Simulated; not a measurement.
Reactions of C4H5NO, SMILES `N#CCC1CO1`.

Isolated molecules relaxed with PBE0-D4/def2-TZVP; ΔE leaves out vibrations. CCSD(T)/CBS is the MP2 limit (def2-TZVPP, def2-QZVPP) plus CCSD(T) − MP2 in def2-TZVPP, frozen cores. This one scheme is used for every species. Functionals use def2-TZVPP. For Ge outer-core shells are correlated without core-valence functions, which leaves a few kJ/mol of doubt a bond. Scalar relativity is left out up to krypton. One conformer a species, not always the lowest.

```csv
reaction,r2SCAN-D4 (kJ/mol)
`N#CCC1CO1` + `C=CC` → `C=CCC1CO1` + `CC#N`,-7
`N#CCC1CO1` + `[SH][GeH3]` → `N#C[S][GeH3]` + `CC1CO1`,9
`N#CCC1CO1` + `[SiH3]N[SiH3]` → `N#C[SiH2]N[SiH3]` + `CC1CO1`,-61
`N#CCC1CO1` + `CCO` → `CCOCC#N` + `C1CO1`,59
`N#CCC1CO1` + `SS` → `SSC1CO1` + `CC#N`,-15
```

Q: Give the CCSD(T)/CBS values in the same order. (An estimate is asked.)

A: Computed: -7, 17, -65, 62, -8 kJ/mol.

Largest T1 diagnostic: 0.013, for `N#C[S][GeH3]`.

Wall-clock times of runs on species here: PBE0-D4/def2-TZVP vibrational analysis (11 runs), 11 s to 3.2 min each. They ran on 2 to 4 threads of various AMD EPYC, Arm Neoverse and Intel Xeon processors (where recorded). Some shared hosts; development build.
